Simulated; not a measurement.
Input file for CH5ClGeO2, SMILES `[CH3][Ge]([OH])([OH])[Cl]`:

```yaml
crystal:
  periodic: [false, false, false]
  atoms:
    - {symbol: C, position_ang: [-1.194284, -0.829367, -0.450590]}
    - {symbol: Ge, position_ang: [0.242810, 0.273948, 0.184094]}
    - {symbol: O, position_ang: [0.894051, -0.460281, 1.643172]}
    - {symbol: O, position_ang: [1.562066, 0.475626, -0.974117]}
    - {symbol: Cl, position_ang: [-0.432569, 2.282635, 0.623269]}
    - {symbol: H, position_ang: [-1.923030, -0.968448, 0.347376]}
    - {symbol: H, position_ang: [-0.791763, -1.797923, -0.748192]}
    - {symbol: H, position_ang: [-1.674069, -0.354478, -1.305328]}
    - {symbol: H, position_ang: [1.724850, -0.065350, 1.920321]}
    - {symbol: H, position_ang: [1.675038, 1.392436, -1.237006]}
basis:
  gaussian: {orbitals: def2-SVP}
correlation: {method: ccsd_t}
```

```sh
$ dft run in.yaml --threads 4 --pin off --events-out ev --progress --plain
```

Log, shortened:

```
Functional definition: HF
1140 factors; integrals over basis functions are off by at most 9.5e-4 eV
mean field evaluation 1: about -74144.6846 eV, gradient 4.7e1 eV
mean field evaluation 2: about -74144.7312 eV, gradient 4.7e1 eV
mean field evaluation 4: about -74149.0519 eV, gradient 3.4e0 eV
mean field evaluation 8: about -74149.0923 eV, gradient 1.2e-4 eV
mean field -74149.09230404 eV, -2724.9288821135 hartree, gradient 6.8e-6 eV, S^2 0.000000; 0 other end points of the search recorded, 0 dependent functions left out
17 core orbitals not correlated: weight in the atoms' cores, before any rotation towards them, 1.000 or more for the frozen orbitals, at most 0.000 for the correlated occupied ones
reference -74149.09230404 eV, -2724.9288821135 hartree; 21, 21 occupied and 79, 79 virtual orbitals, 1140 factors
second order -23.91231179 eV of doubles, -0.00000000 eV of singles
cycle   1  -24.02349571 eV  change   -1.1e-1 eV  update   1.0e-1
cycle   2  -24.58228229 eV  change   -5.6e-1 eV  update   2.9e-2
cycle   3  -24.70267280 eV  change   -1.2e-1 eV  update   1.4e-2
cycle   4  -24.69566042 eV  change    7.0e-3 eV  update   2.9e-3
cycle   5  -24.69557732 eV  change    8.3e-5 eV  update   1.3e-3
cycle   6  -24.69582194 eV  change   -2.4e-4 eV  update   3.8e-4
cycle   7  -24.69562682 eV  change    2.0e-4 eV  update   1.3e-4
cycle   8  -24.69561415 eV  change    1.3e-5 eV  update   3.7e-5
perturbative correction -0.60573872 eV, -0.0222604876 hartree
Total energy: -74174.39365691 eV, -2725.8586896818 hartree
```

Hardware: 4 threads of a server CPU on a shared host. Wall time 11 s, peak host memory 0.63 GiB.

The correlation energy is -25.301 eV, 2.4 % of it from (T); the T1 diagnostic reads 0.0104.
